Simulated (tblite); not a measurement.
C₆H₉O₃ (doublet state).
Geometry (GFN2-xTB, Å), atoms numbered from 1 in this order:
```xyz
18
C6H9O3 angstrom
C     -1.902    1.079    0.243
C     -0.870    0.119   -0.184
C     -0.504   -1.156    0.493
C      0.836   -1.461   -0.218
O      1.925   -0.811    0.393
C      1.766    0.587    0.425
O      1.256    1.131   -0.761
C      0.166    0.344   -1.241
O      0.648   -0.954   -1.516
H     -1.837    1.993   -0.341
H     -2.903    0.654    0.120
H     -1.800    1.328    1.304
H     -0.388   -1.073    1.577
H     -1.217   -1.963    0.287
H      1.106   -2.516   -0.275
H      2.762    1.012    0.570
H      1.113    0.868    1.274
H     -0.165    0.825   -2.162
```

Method: GFN2-xTB as coded in tblite; computed harmonic values from a numerical Hessian at the method's own geometry, unscaled. Errors from tens to a few hundred cm⁻¹ against measured bands are possible. Open shells enter through the occupations alone, without spin polarisation, and single modes of such species can be off by tens of per cent. The optimisation stopped once no atom felt more than 0.01 eV/Å.

Lowest wavenumbers of the output (negative numbers stand for imaginary wavenumbers):
```
mode    cm-1
  1     -38.2
  2      67.3
  3     205.9
  4     275.6
  5     291.2
  6     393.9
  7     450.1
  8     479.0
```

Is this structure a minimum?

Not by this Hessian. 1 mode is imaginary beyond 20i (38i cm⁻¹), so at this level the point lies at or near a first-order saddle. The curvature is small, so loose convergence or finite differences may be the whole cause.

Which atoms move in the imaginary mode?

38i: H11 (hydrogen on carbon) 35 %, H12 (hydrogen on carbon) 35 %, H10 (hydrogen on carbon) 26 %. These are shares of the mass-weighted motion.

What is the remedy?

Step along that mode in both directions, optimise again with tighter thresholds and repeat the frequencies. The zero-point energy of this point (89.5 kcal/mol) counts the 47 real modes alone, and thermal corrections from it aren't those of a minimum.

Run time: the GFN2-xTB harmonic vibrations run behind this (18 atoms in its input) needed 0.67 s of wall time on one thread of AMD EPYC 7B13, with a peak memory of 0.18 GiB. The host was shared, so the time is rough.
